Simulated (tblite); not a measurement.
Parent: `[CH3:1][CH2:2][C@@H:3]1[SiH2:4][SiH2:5][C@H:6]1[F:7]` with C1–C2–C3–Si4 -66°, C2–C3–Si4–Si5 -139°, C3–Si4–Si5–C6 12°, Si4–Si5–C6–F7 -136°, C2–C3–C6–Si5 145°, C4H11FSi2.

Structures optimised with GFN2-xTB, isolated species. One conformer each, not checked by frequencies here.

```json
{"coordinate of the parent": "C1–C2", "value": "1.523 Å"}
{"coordinate of the parent": "C2–C3", "value": "1.523 Å"}
{"coordinate of the parent": "C3–Si4", "value": "1.933 Å"}
{"coordinate of the parent": "Si4–Si5", "value": "2.330 Å"}
{"coordinate of the parent": "Si5–C6", "value": "1.945 Å"}
{"coordinate of the parent": "C6–F7", "value": "1.390 Å"}
{"coordinate of the parent": "C3–C6", "value": "1.541 Å"}
{"coordinate of the parent": "C1–C2–C3", "value": "111.7°"}
{"coordinate of the parent": "C2–C3–Si4", "value": "118.6°"}
{"coordinate of the parent": "C2–C3–C6", "value": "114.0°"}
{"coordinate of the parent": "Si4–C3–C6", "value": "99.7°"}
{"coordinate of the parent": "C3–Si4–Si5", "value": "78.4°"}
{"coordinate of the parent": "Si4–Si5–C6", "value": "76.7°"}
{"coordinate of the parent": "Si5–C6–F7", "value": "115.9°"}
{"coordinate of the parent": "C3–C6–Si5", "value": "101.4°"}
{"coordinate of the parent": "C3–C6–F7", "value": "111.7°"}
```

**Question.** How does the shared frame change in `[CH3:1][CH2:2][C@@H:3]1[SiH2:4][Si@@H:5]([CH2:6][Cl:7])[C@H:8]1[F:9]` with C1–C2–C3–Si4 -71°, Si4–Si5–C6–Cl7 -85°, C2–C3–Si4–Si5 -111°, C3–Si4–Si5–C6 -113°, Si4–Si5–C8–F9 -108°, C2–C3–C8–Si5 112°, C5H12ClFSi2? Atoms pair as C1 = C1, C2 = C2, C3 = C3, Si4 = Si4, Si5 = Si5, C6 = C8, F7 = F9 (parent first).

**Answer.** 
```tsv
parent	relative	value in the relative	change
C1–C2	C1–C2	1.523 Å	0.000
C2–C3	C2–C3	1.526 Å	+0.003
C3–Si4	C3–Si4	1.942 Å	+0.009
Si4–Si5	Si4–Si5	2.331 Å	+0.001
Si5–C6	Si5–C8	1.951 Å	+0.006
C6–F7	C8–F9	1.393 Å	+0.003
C3–C6	C3–C8	1.548 Å	+0.007
C1–C2–C3	C1–C2–C3	112.1°	+0.4
C2–C3–Si4	C2–C3–Si4	114.5°	-4.1
C2–C3–C6	C2–C3–C8	111.7°	-2.3
Si4–C3–C6	Si4–C3–C8	101.0°	+1.3
C3–Si4–Si5	C3–Si4–Si5	78.5°	+0.1
Si4–Si5–C6	Si4–Si5–C8	77.8°	+1.1
Si5–C6–F7	Si5–C8–F9	110.7°	-5.2
C3–C6–Si5	C3–C8–Si5	101.4°	0.0
C3–C6–F7	C3–C8–F9	109.9°	-1.8
```

Of the parent's bonds, C3–Si4 changes most (+0.009 Å). Bonds of the relative outside the shared frame: Si5–C6 1.912, C6–Cl7 1.786 Å. Point group C1 → C1.

These are computed values.

Time and hardware: of two timed runs behind this (GFN2-xTB geometry optimisation; inputs of 18 to 21 atoms), the shorter took 1.1 s of wall time and the longer 3 s, on one thread of Arm Neoverse N1. The hosts were shared with other jobs.
